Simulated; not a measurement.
Reaction (cleavage of the Si–Si bond): `C[Si@H](N)[Si@@H](N)F` + `N[SiH](O)F` → `N[Si@@H](F)O[Si@@H](N)F` + `C[SiH2]N`

Computed with an electronic-structure code on PBE0-D4/def2-TZVP structures; ΔE is electronic, products minus reactants. CCSD(T)/CBS adds triple-zeta CCSD(T) − MP2 to the extrapolated MP2 energy (def2 sets, frozen cores). This one scheme is used for every species. DFT in def2-TZVPP. B3LYP here is the variant with VWN-RPA as its local correlation; programs differ in this. Each species was taken in one conformer, which may not be the lowest.

Q: Is it downhill or uphill in electronic energy at CCSD(T)/CBS, and by how much? (An estimate is asked.)

A: Computed: Downhill: ΔE = -1.52 eV.

Q: What do these levels give: PBE-D4, PBE0-D4, B3LYP-D4, ωB97X-V, B3LYP, HF/def2-TZVPP, MP2/def2-TZVPP, SCS-MP2/def2-TZVPP, HF/def2-QZVPP, MP2/def2-QZVPP, SCS-MP2/def2-QZVPP, CCSD/CBS(def2)? (Estimate.)

A: the program gave: PBE-D4 -1.20, PBE0-D4 -1.33, B3LYP-D4 -1.48, ωB97X-V -1.46, B3LYP -1.53, HF/def2-TZVPP -1.87, MP2/def2-TZVPP -1.57, SCS-MP2/def2-TZVPP -1.61, HF/def2-QZVPP -1.90, MP2/def2-QZVPP -1.58, SCS-MP2/def2-QZVPP -1.62, CCSD/CBS(def2) -1.57 eV.

Largest T1 diagnostic among the species: 0.011.

From PBE to PBE0 (25 % exact exchange), in def2-TZVPP and without D4, ΔE moves by −0.13 eV. The D4 term adds +0.04 eV with B3LYP and +0.03 eV with PBE0; it sums over pairs of atoms, weighted by their polarisabilities, and B3LYP, whose exchange is more repulsive, gets the larger term.

Wall-clock times of runs on species here (8 to 15 atoms): PBE0-D4/def2-TZVPP single point (4 runs), 2 to 19 s each on 2 threads, plus one NVIDIA H100 GPU for one of the runs; PBE0-D4/def2-TZVP vibrational analysis (2 runs), 80 to 96 s each on 2 threads. The processor was AMD EPYC 7R13 (where recorded). Some hosts and some GPUs were shared, so the times are rough. The program was a development build.
